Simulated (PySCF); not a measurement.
Highest occupied level (eV) of eight silicon and germanium compounds: PBE beside M06-2X, computed with PySCF for isolated molecules in the bases named; differences from unrounded values. The eight are the first of their class met in an unordered collection, after screening for sound electronic states; none was chosen by its value. Each molecule has one DFT geometry for both levels.

| molecule | basis | M06-2X | PBE | difference |
|---|---|---|---|---|
| F2H5NOSi2, SMILES O([SiH](F)F)[SiH2]N | def2-TZVP | -9.54 | -6.59 | 2.95 |
| C₄H₁₀Si₂, SMILES C=C[Si@H]1CC[SiH2]1 | def2-TZVP | -8.01 | -6.01 | 2.00 |
| C4H11NSi, SMILES C/C=C/[Si@H](C)N | def2-TZVP | -8.42 | [?] | [?] |
| CH4FNOSi2, SMILES N1[Si@@H]([SiH2]OC=1)F | def2-TZVP | -8.78 | [?] | [?] |
| C₂H₅FO₂Si, SMILES [SiH3]C1(OCO1)F | def2-TZVP | -9.40 | -6.53 | 2.87 |
| Si(AsH2)(OH)3 (AsH5O3Si), SMILES O[Si]([AsH2])(O)O | def2-TZVP | -8.51 | -6.29 | 2.22 |
| dichloro(disilanyl)silane (Cl₂H₆Si₃), SMILES [SiH3][SiH2][SiH](Cl)Cl | def2-TZVP | -9.10 | [?] | [?] |
| disilinane (C4H12Si2), SMILES C1C[SiH2][SiH2]CC1 | def2-TZVP | -8.40 | -6.29 | 2.11 |

Question: Complete the blanks. (The exact figures need the calculation; the answer reports its results.)

Answer: 
- dichloro(disilanyl)silane (Cl₂H₆Si₃), SMILES [SiH3][SiH2][SiH](Cl)Cl, PBE: -6.96
- dichloro(disilanyl)silane (Cl₂H₆Si₃), SMILES [SiH3][SiH2][SiH](Cl)Cl, difference: 2.14
- CH4FNOSi2, SMILES N1[Si@@H]([SiH2]OC=1)F, PBE: -6.31
- CH4FNOSi2, SMILES N1[Si@@H]([SiH2]OC=1)F, difference: 2.46
- C4H11NSi, SMILES C/C=C/[Si@H](C)N, PBE: -5.73
- C4H11NSi, SMILES C/C=C/[Si@H](C)N, difference: 2.69

PBE lies below M06-2X in 0 and above it in 8 of the eight; the mean signed difference is 2.43 and the largest 2.95 eV.
